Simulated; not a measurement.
C8H12Br2FeN4, that is cis-[FeBr2(NCMe)4]+ with one electron more. Total charge 0; quintet. Geometry PBE-D4/def2-SVP, that of the charge +1 sextet; atoms count from 1.

```xyz
27

Fe    0.137   -0.973    0.666
Br    0.013   -3.238   -0.014
N     0.167    1.253    0.874
C     0.230    2.368    1.210
C     0.316    3.745    1.660
H     0.571    3.771    2.738
H    -0.655    4.259    1.509
H     1.098    4.287    1.092
Br    0.599   -1.106    2.985
N    -0.287   -0.402   -1.454
C    -0.515   -0.336   -2.596
C    -0.801   -0.288   -4.017
H    -0.932   -1.317   -4.409
H     0.035    0.198   -4.560
H    -1.729    0.288   -4.204
N    -1.979   -0.814    0.964
C    -3.098   -0.939    1.267
C    -4.481   -1.123    1.663
H    -4.575   -1.013    2.762
H    -4.821   -2.138    1.375
H    -5.129   -0.372    1.169
N     2.205   -0.791    0.134
C     3.357   -0.903   -0.011
C     4.787   -1.069   -0.171
H     5.004   -2.071   -0.593
H     5.289   -0.981    0.814
H     5.195   -0.296   -0.853
```

Single mean-field runs in def2-TZVP are fitted with def2-universal-jkfit.

(1) Estimate the Mulliken populations from the PBE0/def2-TZVP orbitals of the program.

(2) Where does the spin sit?

(3) And the Mayer bond orders between heavy atoms (over 0.3)?

Answers

(1) 
| atom | charge (e) | spin (α − β) | d electrons |
| --- | --- | --- | --- |
| Fe1 | 0.39 | 3.73 | 6.38 |
| Br2 | -0.59 | 0.12 | – |
| N3 | 0.04 | 0.01 | – |
| C4 | -0.14 | 0.00 | – |
| C5 | -0.27 | 0.00 | – |
| H6 | 0.18 | 0.00 | – |
| H7 | 0.17 | 0.00 | – |
| H8 | 0.17 | 0.00 | – |
| Br9 | -0.59 | 0.12 | – |
| N10 | 0.04 | 0.01 | – |
| C11 | -0.14 | 0.00 | – |
| C12 | -0.27 | 0.00 | – |
| H13 | 0.18 | 0.00 | – |
| H14 | 0.17 | 0.00 | – |
| H15 | 0.17 | 0.00 | – |
| N16 | 0.09 | 0.00 | – |
| C17 | -0.10 | 0.00 | – |
| C18 | -0.27 | 0.00 | – |
| H19 | 0.18 | 0.00 | – |
| H20 | 0.18 | 0.00 | – |
| H21 | 0.16 | 0.00 | – |
| N22 | 0.09 | 0.00 | – |
| C23 | -0.10 | 0.00 | – |
| C24 | -0.27 | 0.00 | – |
| H25 | 0.18 | 0.00 | – |
| H26 | 0.18 | 0.00 | – |
| H27 | 0.16 | 0.00 | – |
Mulliken values depend strongly on the basis.

(2) Summed by element: Fe 3.73, Br 0.24, N 0.02, C 0.00, H 0.00, of 4 unpaired in all. Largest on single atoms: Fe1 3.73, Br9 0.12, Br2 0.12.

(3) Fe1–Br2 0.78 (2.37 Å); Fe1–Br9 0.78 (2.37 Å); Fe1–N16 0.36 (2.14 Å); Fe1–N22 0.36 (2.14 Å); N3–C4 2.83 (1.17 Å); C4–C5 0.98 (1.45 Å); N10–C11 2.83 (1.17 Å); C11–C12 0.98 (1.45 Å); N16–C17 2.78 (1.17 Å); C17–C18 0.96 (1.45 Å); N22–C23 2.78 (1.17 Å); C23–C24 0.96 (1.45 Å).
